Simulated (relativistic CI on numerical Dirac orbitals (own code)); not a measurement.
**Electric-dipole lines of Th LXX**

Calculated at this level of theory: Dirac-Coulomb-Breit CI, KLI orbitals optimised for each configuration, model QED (radiative potential, 1s self-energy scaled to tabulated hydrogen-like ionisation energies), unscaled Slater integrals (own radial code, finite nucleus).

Configurations in the expansion (outside the closed core [Ne]): 3s²3p⁶3d³, 3s²3p⁵3d⁴, 3s3p⁶3d⁴, 3s²3p⁶3d²4s, 3s²3p⁶3d²4p, 3s²3p⁶3d²4d, 3s²3p⁵3d³4s, 3s²3p⁶3d²4f, 3s²3p⁵3d³4p, 3s3p⁶3d³4s, 3s²3p⁶3d4s4p, 3p⁶3d⁵, 3p⁵3d⁶, 3p⁵3d⁵4s, 3s²3p⁶3d4s², 3s²3p⁶4s²4p, 3s²3p⁶4s²4d, 3p⁶3d⁴4s, 3p⁵3d⁴4s². Double excitations out of closed p, d and f shells are left out; levels of such configurations are missing from the list, as are those of other unlisted configurations, and high levels can miss mixing partners. These lack a partner that the ground configuration has and come out too high: 3s²3p⁵3d³4p.

```tsv
λ vac (nm)	Lower	Upper	A (s⁻¹)	gf	Branching (%)
0.93364	3s²3p⁶3d³ ²G7/2 [5]	3s²3p⁵3d⁴ ²D°5/2 [145]	1.38e+13	1.08e+00	40.7
0.93368	3s²3p⁶3d³ ⁴F5/2 [2]	3s²3p⁵3d⁴ ⁴P°3/2 [143]	9.42e+12	4.92e-01	29.2
0.93890	3s²3p⁶3d³ ²H9/2 [4]	3s²3p⁵3d⁴ ²F°7/2 [144]	2.16e+13	2.29e+00	65.2
0.93929	3s²3p⁶3d³ ⁴P3/2 [3]	3s²3p⁵3d⁴ ⁴P°3/2 [143]	9.87e+12	5.22e-01	30.6
0.94208	3s²3p⁶3d³ ⁴F9/2 [9]	3s²3p⁵3d⁴ ⁴D°7/2 [165]	1.10e+13	1.18e+00	42.6
0.94360	3s²3p⁶3d³ ⁴F7/2 [8]	3s²3p⁵3d⁴ ²F°5/2 [161]	1.49e+13	1.19e+00	62.7
0.94375	3s²3p⁶3d³ ⁴F7/2 [8]	3s²3p⁵3d⁴ ²G°9/2 [160]	6.90e+12	9.22e-01	32.0
0.94569	3s²3p⁶3d³ ⁴F9/2 [9]	3s²3p⁵3d⁴ ²H°11/2 [162]	6.11e+12	9.83e-01	23.0
0.94576	3s²3p⁶3d³ ²H11/2 [12]	3s²3p⁵3d⁴ ²G°9/2 [166]	1.84e+13	2.47e+00	96.9
0.94809	3s²3p⁶3d³ ⁴F9/2 [9]	3s²3p⁵3d⁴ ²G°9/2 [160]	8.80e+12	1.19e+00	40.7
0.95085	3s²3p⁶3d³ ²F7/2 [15]	3s²3p⁵3d⁴ ²F°7/2 [168]	1.60e+13	1.74e+00	66.5
0.95109	3s²3p⁶3d³ ²D3/2 [17]	3s²3p⁵3d⁴ ²D°3/2 [171]	2.39e+13	1.30e+00	93.7
0.95114	3s²3p⁶3d³ ⁴P5/2 [14]	3s²3p⁵3d⁴ ⁴D°7/2 [165]	1.34e+13	1.45e+00	51.5
0.95342	3s²3p⁶3d³ ²D3/2 [1]	3s²3p⁵3d⁴ ⁴D°1/2 [137]	2.90e+13	7.92e-01	99.8
0.95401	3s²3p⁶3d³ ²H11/2 [12]	3s²3p⁵3d⁴ ²H°11/2 [162]	2.04e+13	3.34e+00	76.9
0.95431	3s²3p⁶3d³ ²G9/2 [20]	3s²3p⁵3d⁴ ²G°9/2 [197]	1.30e+13	1.77e+00	99.8
0.95450	3s²3p⁶3d³ ⁴F9/2 [9]	3s²3p⁵3d⁴ ⁴D°7/2 [159]	1.03e+13	1.13e+00	60.3
0.95502	3s²3p⁶3d³ ²G9/2 [20]	3s²3p⁵3d⁴ ²F°7/2 [196]	1.75e+13	1.91e+00	93.6
0.95891	3s²3p⁶3d³ ²D5/2 [7]	3s²3p⁵3d⁴ ²D°5/2 [145]	1.51e+13	1.25e+00	44.4
0.95955	3s²3p⁶3d³ ²G9/2 [20]	3s²3p⁵3d⁴ ²H°11/2 [195]	1.52e+13	2.53e+00	99.7
0.96078	3s²3p⁶3d³ ⁴F5/2 [2]	3s²3p⁵3d⁴ ²G°7/2 [142]	4.65e+12	5.15e-01	34.2
0.96564	3s²3p⁶3d³ ²D5/2 [7]	3s²3p⁵3d⁴ ²F°7/2 [144]	6.53e+12	7.30e-01	19.7
0.97058	3s²3p⁶3d³ ²G7/2 [5]	3s²3p⁵3d⁴ ²G°7/2 [142]	7.98e+12	9.01e-01	58.6
0.97075	3s²3p⁶3d³ ⁴F5/2 [2]	3s²3p⁵3d⁴ ⁴D°3/2 [139]	1.07e+13	6.06e-01	73.4
0.97289	3s²3p⁶3d³ ²H9/2 [4]	3s²3p⁵3d⁴ ²H°9/2 [140]	1.13e+13	1.60e+00	83.6
1.0243	3s²3p⁵3d⁴ ⁴F°9/2 [22]	3s3p⁶3d⁴ ⁴F7/2 [176]	1.10e+13	1.39e+00	41.6
1.0287	3s²3p⁵3d⁴ ²H°11/2 [24]	3s3p⁶3d⁴ ⁴F9/2 [175]	1.61e+13	2.55e+00	59.8
1.0329	3s²3p⁵3d⁴ ⁴D°5/2 [18]	3s3p⁶3d⁴ ⁶D3/2 [173]	1.88e+13	1.20e+00	70.7
1.9813	3s²3p⁶3d³ ²H11/2 [12]	3s²3p⁵3d⁴ ²G°9/2 [121]	3.49e+12	2.06e+00	94.3
1.9813	3s²3p⁶3d³ ⁴F5/2 [2]	3s²3p⁵3d⁴ ²D°5/2 [72]	2.25e+12	7.95e-01	75.7
1.9827	3s²3p⁶3d³ ²D5/2 [7]	3s²3p⁵3d⁴ ²P°3/2 [84]	3.30e+12	7.77e-01	97.1
1.9889	3s²3p⁶3d³ ²H9/2 [4]	3s²3p⁵3d⁴ ²F°7/2 [79]	1.67e+12	7.92e-01	98.0
1.9894	3s²3p⁶3d³ ²G9/2 [20]	3s²3p⁵3d⁴ ²F°7/2 [133]	3.42e+12	1.62e+00	88.8
1.9907	3s²3p⁶3d³ ²D3/2 [1]	3s²3p⁵3d⁴ ²D°3/2 [35]	3.61e+12	8.58e-01	99.3
1.9961	3s²3p⁶3d³ ⁴P3/2 [3]	3s²3p⁵3d⁴ ⁴D°3/2 [74]	2.10e+12	5.01e-01	57.1
2.0025	3s²3p⁶3d³ ²G7/2 [5]	3s²3p⁵3d⁴ ²F°5/2 [77]	2.78e+12	1.00e+00	84.9
2.0026	3s²3p⁶3d³ ⁴F5/2 [2]	3s²3p⁵3d⁴ ⁴D°3/2 [69]	2.50e+12	6.02e-01	82.8
2.0033	3s²3p⁶3d³ ²H9/2 [4]	3s²3p⁵3d⁴ ²H°9/2 [76]	3.32e+12	2.00e+00	86.1
2.0080	3s²3p⁶3d³ ²D5/2 [7]	3s²3p⁵3d⁴ ²D°5/2 [83]	3.33e+12	1.21e+00	86.4
2.0111	3s²3p⁶3d³ ²G7/2 [5]	3s²3p⁵3d⁴ ²G°7/2 [75]	2.88e+12	1.40e+00	78.0
2.0207	3s²3p⁶3d³ ²D3/2 [1]	3s²3p⁵3d⁴ ²F°5/2 [34]	3.15e+12	1.16e+00	99.1
2.0367	3s²3p⁶3d³ ⁴F9/2 [9]	3s²3p⁵3d⁴ ²H°9/2 [109]	2.62e+12	1.63e+00	88.1
2.0511	3s²3p⁶3d³ ²H11/2 [12]	3s²3p⁵3d⁴ ²H°11/2 [113]	2.58e+12	1.95e+00	91.5
2.0729	3s²3p⁶3d³ ²H9/2 [4]	3s²3p⁵3d⁴ ²H°11/2 [67]	7.15e+11	5.53e-01	98.6
2.0922	3s²3p⁶3d³ ⁴F5/2 [2]	3s²3p⁵3d⁴ ⁴G°7/2 [58]	9.62e+11	5.05e-01	89.8
```

Terms are leading LS components. Brackets give the number of a level in order of energy, since labels repeat. The list gives strong lines, with weight on those to low levels, without lines whose two gauges differ by over a factor of 2.5, among the lowest 200 of 2277 levels, so that lines to higher ones, which can be the strongest, are missing. Levels whose partners in the same complex of configurations lie outside the list can be far off, and so can their lines. Rates are taken at the computed energies, electric ones in the length gauge.

At this charge energies of transitions that change n are usually good to better than 1 %, and those within a shell (Δn = 0) to a few per cent.

LS names give the leading component of a level, which can be under half, so a name can repeat, a term be missing and a line seem to break the LS rules.

Run time: the run behind this took 2 s of wall time on one thread of AMD EPYC 7R43 (Zen 3). The host was shared, so the time is rough.
